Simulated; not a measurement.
Ag(CNMe)Cl (C₂H₃AgClN). Total charge 0; singlet. Geometry PBE0-D4/def2-SVP, basis def2-TZVP.

Cartesian coordinates in Å:
```
Ag -2.559 1.097 -0.263
C -0.714 0.305 -0.073
N 0.351 -0.148 0.034
C 1.638 -0.703 0.169
H 2.104 -0.337 1.095
H 2.260 -0.410 -0.689
H 1.567 -1.799 0.208
Cl -4.647 1.996 -0.480
```

```
run  HOMO (eV)  LUMO (eV)
  A      -6.36      -1.66
  B      -6.85      -1.27
  C      -5.67      -2.18
  D      -5.87      -2.41
  E      -5.60      -2.09
  F      -7.95      -0.31
```

In the def2 sets Ag takes a core potential; there is no spin–orbit coupling.

**Question.** The runs used BHLYP, LDA (SPW92), PBE, PBE0, r2SCANh, revPBE. Estimate which is which.

**Answer.** A r2SCANh (10 % exact exchange); B PBE0 (25 % exact exchange); C PBE (0 % exact exchange); D LDA (SPW92) (0 % exact exchange); E revPBE (0 % exact exchange); F BHLYP (50 % exact exchange). Exact exchange lowers occupied and raises empty levels; among semilocal functionals meta-GGAs tend to open the gap a little, and such runs are hard to tell apart. The gap grows from 3.46 eV (LDA (SPW92)) to 7.64 eV (BHLYP).

Run times: 6 timed runs behind this (inputs of 8 atoms) took 0.9 to 4 s of wall time each (median 2 s), on 4 threads of Arm Neoverse V2. For example: PBE0-D4/def2-TZVP single point, 2.4 s. The hosts were shared, so the times are rough. The program was a development build.
